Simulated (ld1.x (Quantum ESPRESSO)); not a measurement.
## PW91 PAW dataset for francium, fully relativistic all-electron reference.

Fr, PAW, made with ld1.x (Quantum ESPRESSO) 7.5 (PW91, fully relativistic). Core [Xe] 4f14 5d10 6s2, reference 6p6 6d0 7s0 7p0 (charge +1). Waves: 7s (bound, empty): rcut 3.75, rcutus 4.20 bohr; 7s channel at 0.9 Ry: rcut 3.75, rcutus 4.20 bohr; 6p (bound): rcut 3.10, rcutus 4.05 bohr; 7p (bound, empty): rcut 3.10, rcutus 4.05 bohr; 6d (bound, empty): rcut 3.30, rcutus 4.35 bohr; 6d channel at 0.15 Ry: rcut 3.30, rcutus 4.35 bohr. Local part: all-electron potential smoothed inside 4.25 bohr (lloc = -2). Core correction: Bessel-smoothed model core inside 3.75 bohr. Augmentation charge: BESSEL, radius 2.20 bohr.

Open shells are filled in proportion to 2j + 1 (rel_dist='average').

Poles of the logarithmic derivatives, all-electron (AE) and pseudo (PS). p1/2: poles at -1.5, 0.7, 3.7 (AE) and -1.5, 0.7, 3.7 (PS) Ry. p3/2: poles at -1.2, 1.0, 4.2 (AE) and -1.2, 1.0, 3.7 (PS) Ry. d3/2: poles at -0.0, 2.1 (AE) and -0.0, 2.1 (PS) Ry. d5/2: poles at 0.0, 2.2 (AE) and 0.0, 2.2 (PS) Ry. Test radius 4.72 bohr.

- Configuration tests: test run stopped at test 1 of 6 (negative rho)

The ghost test of this file was not conclusive.

Run time: the run behind this needed 4.7 s (wall time) on one thread (processor not recorded).
